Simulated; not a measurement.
Reactions of `CCC(=O)CC`.

Program: an electronic-structure code. Geometries: PBE0-D4/def2-TZVP. ΔE: electronic, gas phase. CCSD(T)/CBS adds triple-zeta CCSD(T) − MP2 to the extrapolated MP2 energy (def2 sets, frozen cores). This one scheme is used for every species. Functionals use def2-TZVPP. Triplets are unrestricted, without spin–orbit coupling. Elements past krypton have def2 core potentials. For Sn outer-core shells are correlated without core-valence functions, which leaves a few kJ/mol of doubt a bond. One conformer a species, not always the lowest.

```json
{"reaction": "`CCC(=O)CC` → `CCC(C)=O` + `[CH2]` (triplet)", "PBE-D4 (kJ/mol)": "441", "PBE0-D4 (kJ/mol)": "434", "CCSD(T)/CBS(def2) (kJ/mol)": "437"}
{"reaction": "`CCC(=O)CC` → `OC1CCCC1`", "PBE-D4 (kJ/mol)": "20", "PBE0-D4 (kJ/mol)": "9", "CCSD(T)/CBS(def2) (kJ/mol)": "12"}
{"reaction": "`CCC(=O)CC` → `CC(=O)C(C)C`", "PBE-D4 (kJ/mol)": "5", "PBE0-D4 (kJ/mol)": "5", "CCSD(T)/CBS(def2) (kJ/mol)": "2"}
{"reaction": "`CCC(=O)CC` + `OBO` → `CCOBO` + `CCC=O`", "PBE-D4 (kJ/mol)": "73", "PBE0-D4 (kJ/mol)": "76", "CCSD(T)/CBS(def2) (kJ/mol)": "76"}
{"reaction": "`CCC(=O)CC` + `[CH3][SnH]([OH])[F]` → `CC[O][SnH]([CH3])[F]` + `CCC=O`", "PBE-D4 (kJ/mol)": "76", "PBE0-D4 (kJ/mol)": "80", "CCSD(T)/CBS(def2) (kJ/mol)": "79"}
{"reaction": "`CCC(=O)CC` + CH₃OH → `CCC(=O)OC` + `CC`", "PBE-D4 (kJ/mol)": "-62", "PBE0-D4 (kJ/mol)": "-60", "CCSD(T)/CBS(def2) (kJ/mol)": "-53"}
{"reaction": "`CCC(=O)CC` → `C1CCOCC1`", "PBE-D4 (kJ/mol)": "34", "PBE0-D4 (kJ/mol)": "23", "CCSD(T)/CBS(def2) (kJ/mol)": "29"}
{"reaction": "`CCC(=O)CC` → `C=COC(C)C`", "PBE-D4 (kJ/mol)": "88", "PBE0-D4 (kJ/mol)": "91", "CCSD(T)/CBS(def2) (kJ/mol)": "86"}
{"reaction": "`CCC(=O)CC` + `C#CO` → `C#COCC` + `CCC=O`", "PBE-D4 (kJ/mol)": "58", "PBE0-D4 (kJ/mol)": "62", "CCSD(T)/CBS(def2) (kJ/mol)": "61"}
{"reaction": "`CCC(=O)CC` → `CC1(C)COC1`", "PBE-D4 (kJ/mol)": "113", "PBE0-D4 (kJ/mol)": "108", "CCSD(T)/CBS(def2) (kJ/mol)": "112"}
```

Largest T1 diagnostic: 0.013, for `CCC(=O)OC`.

Wall-clock times of runs on species here (3 to 16 atoms): PBE0-D4/def2-TZVPP single point (18 runs), 0.45 to 15 s each on 2 to 4 threads, plus one NVIDIA H100 GPU for 7 of the runs; PBE0-D4/def2-TZVP vibrational analysis (12 runs), 1.9 s to 3.3 min each on 2 to 4 threads, plus one NVIDIA H100 GPU for 5 of the runs. They ran on various AMD EPYC, Arm Neoverse and Intel Xeon processors (where recorded). Some hosts and some GPUs were shared, so the times are rough. The program was a development build.
